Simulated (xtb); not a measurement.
Cl2NbO (SMILES [O]=[Nb+]([Cl])[Cl]), charge +1, singlet, at a GFN2-xTB geometry (such geometries of metal compounds can be far from the true shape) (the multiplicity is a formal guess).

The xtb input:
```
$ xtb mol.xyz --gfn 1 --chrg 1 --ohess --json

# file mol.xyz
4

Nb     0.44595350     0.29895604     0.07331566
O      1.46993188    -0.94361898    -0.44723207
Cl    -0.76328112    -0.71153418     1.62148469
Cl    -1.00398643     0.43457855    -1.58784266
```

Problem. What is the computed HOMO-LUMO gap (GFN1-xTB (xtb))?

Solution. 1.90 eV

Problem. Give the zero-point energy at the level GFN1-xTB.

Solution. 3.3 kcal/mol

Problem. Estimate the total energy at the end of the optimisation that GFN1-xTB returns for this input.

Solution. -14.6888 Eh
